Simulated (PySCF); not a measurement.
A GIAO shielding run with PySCF (density fitting, scalar relativity only through the core potential, gas phase) on SMILES [S]=[W-2](=[S])(=[S])=[S], [S$_{4}$W]2-:

```
{"job": {"kind": "nmr", "xc": "PBE0", "basis": {"default": "pcSseg-1", "W": "def2-TZVP"}}, "charge": -2, "multiplicity": 1}
W     -0.002587     0.000294     0.002282
S      0.001300    -0.022772     2.220417
S      2.086010     0.010159    -0.734869
S     -1.046582     1.817368    -0.724456
S     -1.038141    -1.805049    -0.763364
```

Hardware: 1 thread of an Arm Neoverse V1, shared host. The job also computes population analyses, field gradients.

Task: How large is the calculation?

Result: 80 electrons, 136 basis functions and 823 auxiliary functions.

Task: How long does it take?

Result: 10 s of wall time, with 12 SCF cycles and 5 response iterations. Times on a shared host scatter by some tens of per cent.

Task: And these other runs on the same molecule and hardware: GIAO shielding at KT2/pcSseg-1 (def2-TZVP on W)?

Result: KT2/pcSseg-1 (def2-TZVP on W): 136 functions, 15 s.
